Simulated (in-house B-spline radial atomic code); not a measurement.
Ionisation energies with and without relativity, with size and susceptibility from the Dirac run. Dirac energy differences include first-order Breit, QED and recoil terms. NIST's values go from ground level to ground level; the uncertainty of those that are theory runs from under 0.1 % in few-electron ions to several per cent in heavy many-electron ones. Computed with an all-electron radial atomic-structure program (B-spline basis): non-relativistic Hartree-Fock and Dirac-Hartree-Fock, averages of the configuration (point nuclei without relativity, finite nuclei with it).

| ion | configuration | configuration after | ionisation non-relativistic (eV) | ionisation Dirac Breit and QED (eV) | tabulated value (eV) | tabulated kind | radius at density 0.001 (bohr) | diamagnetic susceptibility (10⁻⁶ cm³/mol) |
| --- | --- | --- | --- | --- | --- | --- | --- | --- |
| F3+ | [He] 2s2 2p2 | [He] 2s2 2p1 | 85.18 | 85.17 | 87.175 | semi-empirical | 2.236 | -2.8289 |
| Mn3+ | [Ar] 3d4 | [Ar] 3d3 | 49.21 | 48.94 | 51.21 | semi-empirical | 2.721 | -10.412 |
| Cs3+ | [Kr] 4d10 5s2 5p4 | [Kr] 4d10 5s2 5p3 | ? | ? | ? | tabulated theory | ? | ? |
| La3+ | [Kr] 4d10 5s2 5p6 | [Kr] 4d10 5s2 5p5 | 49.51 | 49.91 | 49.95 | semi-empirical | 3.513 | -30.961 |
| Sm3+ | [Xe] 4f5 | [Xe] 4f4 | ? | ? | ? | semi-empirical | ? | ? |
| Po3+ | [Xe] 4f14 5d10 6s2 6p1 | [Xe] 4f14 5d10 6s2 | 33.46 | 34.32 | 36 | tabulated theory | 3.715 | -35.267 |
| Fr3+ | [Xe] 4f14 5d10 6s2 6p4 | [Xe] 4f14 5d10 6s2 6p3 | 40.35 | 41.45 | 39.1 | tabulated theory | 3.783 | -39.873 |
| Lr3+ | [Rn] 5f14 | [Rn] 5f13 | 54.05 | 42.72 | 43.6 | semi-empirical | 3.208 | -36.537 |
| Rf3+ | [Rn] 5f14 7s1 | [Rn] 5f14 | 26.01 | 30.54 | 31.87 | tabulated theory | 3.867 | -40.759 |

**Question.** Fill in the row of Cs3+.

**Answer.** ionisation non-relativistic (eV): 43.91; ionisation Dirac Breit and QED (eV): 44.23; tabulated value (eV): 43; radius at density 0.001 (bohr): 3.624; diamagnetic susceptibility (10⁻⁶ cm³/mol): -29.937.

**Question.** Fill in the row of Sm3+.

**Answer.** ionisation non-relativistic (eV): 42.89; ionisation Dirac Breit and QED (eV): 38.48; tabulated value (eV): 41.64; radius at density 0.001 (bohr): 3.31; diamagnetic susceptibility (10⁻⁶ cm³/mol): -28.692.

Cost: 36 timed runs behind this needed 0.02 to 3.3 s of wall time each (median 0.47 s), on one thread (processor not recorded).
